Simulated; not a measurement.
The table gives one normalised radial function P(r) = r R(r) of Th3+ in [Rn] 5f1 (r in bohr). All-electron calculation, scalar-relativistic Kohn-Sham, r2SCAN, spin-polarised, spherical densities, finite nucleus; open shells are filled with parallel spins first (spin-orbit coupling, left out, can overturn this in heavy ions); meta-GGA in the generalised Kohn-Sham scheme; Fermi nuclear charge, rms radius 5.7848 fm. Program: a radial shooting solver on a logarithmic mesh with Libxc functionals.

| r | P |
|---|---|
| 0.000558 | 0.0008 |
| 0.0007562 | 0.0012 |
| 0.001025 | 0.0020 |
| 0.0014 | 0.0033 |
| 0.001898 | 0.0054 |
| 0.002572 | 0.0087 |
| 0.003485 | 0.0141 |
| 0.004724 | 0.0224 |
| 0.006453 | 0.0355 |
| 0.008746 | 0.0543 |
| 0.01185 | 0.0800 |
| 0.01606 | 0.1113 |
| 0.02177 | 0.1421 |
| 0.0295 | 0.1578 |
| 0.04031 | 0.1336 |
| 0.05463 | 0.0481 |
| 0.07404 | -0.0899 |
| 0.1003 | -0.2062 |
| 0.136 | -0.1752 |
| 0.1858 | 0.0586 |
| 0.2518 | 0.2903 |
| 0.3412 | 0.2066 |
| 0.4625 | -0.2000 |
| 0.6268 | -0.4645 |
| 0.8562 | -0.1589 |
| 1.16 | 0.4749 |
| 1.573 | 0.8585 |
| 2.131 | 0.7439 |
| 2.889 | 0.3791 |
| 3.946 | 0.1041 |
| 5.348 | 0.0145 |
| 7.249 | 0.0008 |

Which n and l does it have? It may be an empty orbital.

Answer. n = 6, l = 1: the number of nodes gives n - l - 1 = 4, the rise at small r (about r^(l+1), flatter next to the nucleus through relativity) gives l, and the extent must fit the shell. The curve is that of 6p down; the table hardly tells the two spins apart. 6p down: eigenvalue -43.084 eV, 4 radial nodes at r = 0.0613, 0.174, 0.404, 0.928 bohr, <r> = 1.87 bohr, 90 % of the charge inside 2.67 bohr.

Time and hardware: the calculation behind this needed 0.29 s on one thread (processor not recorded).
